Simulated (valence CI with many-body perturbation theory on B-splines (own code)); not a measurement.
**E1 transitions of Fl XI**

Level of theory: relativistic CI+MBPT: four valence electrons over a frozen Dirac-Fock core [Rn] 5f14, radial functions for each j: 7 s, 7 p, 8 d, 6 f, 4 g, 1 h, with the one-electron correlation potential Σ1 (screened to all orders), the two-electron term Σ2, the three-electron term Σ3, Breit, model QED; selected single and double excitations, second order for the rest, scaled by the run's own slope (own B-spline code, finite nucleus).

No measured spectrum was set against this ion. As an estimate, terms of the open shell hold to 2 to 4 % of their energy, and close levels can change places. Excitations out of the core, of the other parity, are not computed and may begin above about 42.3 eV (a cautious bound); beyond it only levels of the ground parity were kept, without lifetimes. The start configuration was taken from a lighter ion of the sequence.

Lines 201 to 223 of 223 in falling wavelength, among levels below 340780 cm⁻¹, chosen from the strongest by gf and those to the six lowest levels. Wavelengths and rates use the calculated energies, so an error of 2000 cm⁻¹ moves a line at 421.3 Å by 0.84 % and its rate by three times that or more. Electric multipoles are in the length gauge, E1 and E2 with the static RPA response of the core. Weak lines are less certain than strong ones. Lines between different terms over intervals too small for the method are left out, as are lines whose strength nearly cancels. The highest levels of a list are the least certain.

Levels are named by their leading jj configuration (3d3/2^4 stands for four electrons in 3d with j = 3/2), which in mixed levels can hold well under half, so a name can repeat and another be missing. Letters in brackets count levels of one name in rising energy.

| λ vac (Å) | Upper | Lower | A (s⁻¹) | log gf | Branch % |
| --- | --- | --- | --- | --- | --- |
| 421.3 | (6d3/2^2 6d5/2 7p1/2) J=2 | (6d3/2^2 6d5/2^2) J=1 | 5.90e+07 | -2.11 | 0.8 |
| 415.6 | (6d3/2^3 7p1/2) J=2 | (6d3/2^3 6d5/2) J=2 | 2.85e+05 | -4.43 | 0.0 |
| 413.3 | (6d3/2^2 6d5/2 7p1/2) J=1 | (6d3/2^2 6d5/2^2) J=1 | 8.59e+07 | -2.18 | 1.2 |
| 408.8 | (6d3/2^2 6d5/2 7p1/2) J=2 | (6d3/2^2 6d5/2^2) J=3 [a] | 1.25e+07 | -2.80 | 0.2 |
| 408.4 | (6d3/2^2 6d5/2 7p1/2) J=3 | (6d3/2^2 6d5/2^2) J=3 [a] | 1.45e+07 | -2.60 | 0.2 |
| 406.5 | (6d3/2^2 6d5/2 7p1/2) J=3 | (6d3/2^2 6d5/2^2) J=4 [a] | 2.82e+07 | -2.31 | 0.5 |
| 402.9 | (6d3/2^2 6d5/2 7p1/2) J=2 | (6d3/2^2 6d5/2^2) J=2 [a] | 2.72e+07 | -2.48 | 0.4 |
| 402.5 | (6d3/2^2 6d5/2 7p1/2) J=3 | (6d3/2^2 6d5/2^2) J=2 [a] | 1.16e+08 | -1.70 | 2.0 |
| 399.5 | (6d3/2^3 7p1/2) J=1 | (6d3/2^3 6d5/2) J=2 | 6.86e+07 | -2.31 | 0.4 |
| 395.6 | (6d3/2^2 6d5/2 7p1/2) J=1 | (6d3/2^2 6d5/2^2) J=2 [a] | 7.89e+04 | -5.26 | 0.0 |
| 393.9 | (6d3/2^2 6d5/2 7p1/2) J=1 | (6d3/2^2 6d5/2^2) J=0 [a] | 3.30e+06 | -3.64 | 0.0 |
| 392.9 | (6d3/2^3 7p1/2) J=2 | (6d3/2^3 6d5/2) J=1 | 2.49e+07 | -2.54 | 1.2 |
| 378.5 | (6d3/2^3 7p1/2) J=1 | (6d3/2^3 6d5/2) J=1 | 4.88e+07 | -2.50 | 0.3 |
| 357.7 | (6d3/2^2 6d5/2 7p1/2) J=2 | (6d3/2^3 6d5/2) J=3 | 4.09e+06 | -3.41 | 0.1 |
| 357.3 | (6d3/2^2 6d5/2 7p1/2) J=3 | (6d3/2^3 6d5/2) J=3 | 8.73e+08 | -0.93 | 15.0 |
| 352.3 | (6d3/2^2 6d5/2 7p1/2) J=3 | (6d3/2^3 6d5/2) J=4 | 1.44e+09 | -0.73 | 24.6 |
| 352.2 | (6d3/2^2 6d5/2 7p1/2) J=2 | (6d3/2^3 6d5/2) J=2 | 5.57e+08 | -1.29 | 7.2 |
| 351.9 | (6d3/2^2 6d5/2 7p1/2) J=3 | (6d3/2^3 6d5/2) J=2 | 1.05e+09 | -0.87 | 17.9 |
| 346.6 | (6d3/2^2 6d5/2 7p1/2) J=1 | (6d3/2^3 6d5/2) J=2 | 1.04e+08 | -2.25 | 1.4 |
| 335.8 | (6d3/2^2 6d5/2 7p1/2) J=2 | (6d3/2^3 6d5/2) J=1 | 4.81e+09 | -0.39 | 62.5 |
| 330.7 | (6d3/2^2 6d5/2 7p1/2) J=1 | (6d3/2^3 6d5/2) J=1 | 4.73e+09 | -0.63 | 63.5 |
| 330.7 | (6d3/2^3 7p1/2) J=1 | (6d3/2^4) J=0 | 1.42e+10 | -0.16 | 84.8 |
| 293.6 | (6d3/2^2 6d5/2 7p1/2) J=1 | (6d3/2^4) J=0 | 2.67e+08 | -1.99 | 3.6 |

Run time: the calculation behind this took 10 min on one thread of Intel Xeon at 2.3 GHz. The host was shared, so the time is rough.
